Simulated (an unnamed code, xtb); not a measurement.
## CH5FO4W: which of two structures lies lower

Structure a: a singlet given by its coordinates. Structure b: a singlet given by its coordinates. Both are isolated molecules in the gas phase, relaxed with PBE0-D4/def2-SVP.

a (Å):

```json
{"atom": "C", "x (Å)": "0.2607", "y (Å)": "-1.0131", "z (Å)": "1.8120"}
{"atom": "F", "x (Å)": "0.2141", "y (Å)": "1.4902", "z (Å)": "-2.2036"}
{"atom": "O", "x (Å)": "-0.4814", "y (Å)": "-0.6700", "z (Å)": "0.6851"}
{"atom": "O", "x (Å)": "-2.1598", "y (Å)": "0.6002", "z (Å)": "-1.1232"}
{"atom": "O", "x (Å)": "0.1690", "y (Å)": "-1.0205", "z (Å)": "-1.9208"}
{"atom": "O", "x (Å)": "0.1933", "y (Å)": "1.7774", "z (Å)": "0.2652"}
{"atom": "W", "x (Å)": "-0.5083", "y (Å)": "0.3790", "z (Å)": "-0.8338"}
{"atom": "H", "x (Å)": "-0.4044", "y (Å)": "-1.4529", "z (Å)": "2.5703"}
{"atom": "H", "x (Å)": "1.0410", "y (Å)": "-1.7458", "z (Å)": "1.5480"}
{"atom": "H", "x (Å)": "0.7392", "y (Å)": "-0.1079", "z (Å)": "2.2241"}
{"atom": "H", "x (Å)": "0.4778", "y (Å)": "-0.8599", "z (Å)": "-2.8203"}
{"atom": "H", "x (Å)": "0.5359", "y (Å)": "2.5681", "z (Å)": "-0.1690"}
```

Close contacts (Å): C1–O3 1.39, C1–W7 3.09, F2–W7 1.91, O3–W7 1.85, O4–W7 1.69, O5–W7 1.90, O6–W7 1.91, C1–H8 1.10, C1–H9 1.10, C1–H10 1.10, O5–H11 0.96, O6–H12 0.96, W7–H11 2.54, W7–H12 2.51.

b (Å):

```xyz
12

C     1.3962    0.6890   -0.4433
F     1.1188    0.6109    2.5238
O     0.4963   -0.1452    0.2151
O     0.1881   -2.0745    2.2532
O    -1.1266    0.1665    3.4405
O    -2.0278   -0.6334    1.1576
W    -0.2896   -0.5021    1.8596
H     2.0530    0.0862   -1.0895
H     2.0092    1.2264    0.3009
H     0.8558    1.4225   -1.0634
H    -0.5956    0.6454    4.0873
H    -2.8564   -0.6130    1.6484
```

Close contacts (Å): C1–O3 1.39, C1–W7 3.09, F2–W7 1.91, O3–W7 1.86, O4–W7 1.69, O5–W7 1.91, O6–W7 1.88, C1–H8 1.10, C1–H9 1.10, C1–H10 1.10, O5–H11 0.96, O6–H12 0.96, W7–H11 2.52, W7–H12 2.58.

Energies in hartree; the thermal terms are from GFN2-xTB frequencies at re-optimised GFN2-xTB minima (ideal gas, soft modes damped towards free rotors, one conformer each, 298.15 K, 1 atm) and include the zero-point energy:

```
                              a           b
E, CCSD(T)/def2-SVP  −507.351267  −507.348577
    E, MP2/def2-SVP  −507.324609  −507.321880
  E, MP2/def2-TZVPP  −508.345414  −508.341915
  zero-point energy     0.065378     0.065475
       H(298 K) − E     0.078189     0.078308
       G(298 K) − E     0.027563     0.027769
```

Correct the CCSD(T) difference for the basis set by the MP2 change, then work out ΔE, ΔE₀, ΔH and ΔG for a → b in kJ/mol (1 Eh = 2625.50 kJ/mol) and the equilibrium ratio [b]/[a].

1. Differences b − a: CCSD(T) +0.002690, MP2 in the small set +0.002729, MP2 in the large set +0.003499 Eh.
2. ΔE = +0.002690 + (+0.003499 − (+0.002729)) = +0.003460 Eh = +9.08 kJ/mol.
3. ΔE₀ = ΔE + ΔZPE = +0.003460 + (+0.000097) Eh = +9.34 kJ/mol.
4. ΔH = ΔE + (+0.000119) Eh = +9.40 kJ/mol.
5. ΔG = ΔE + (+0.000206) Eh = +9.63 kJ/mol, so ΔS = (ΔH − ΔG)/T = −0.8 J/(mol K).
6. kT = 0.9442 mEh, so K = [b]/[a] = exp(−ΔG/kT) = exp(−3.88) ≈ 0.021.

Structure a is favoured at this temperature. An error of 4 kJ/mol in ΔG would change K by a factor of 5. Large T1 diagnostics make the coupled-cluster value less sure. Mirror images and further conformers aren't counted.

Other levels gave ΔE = +5.3 (PBE0-D4/def2-SVP); +5.4 (HF/def2-SVP); +7.2 (MP2/def2-SVP); +7.1 (CCSD(T)/def2-SVP) kJ/mol. The correlated steps freeze 6 core orbitals. Atoms past krypton carry core potentials in the def2 sets, without spin–orbit terms. Programs: unnamed code, xtb 6.7.1.

Wall time of the runs with 12 atoms in the input: unnamed code (8 runs), 4.2 s to 2.8 min each. They ran on 2 threads of Arm Neoverse V2. The times give a sense of scale. The hosts were shared with other jobs. The unnamed code was a development build.
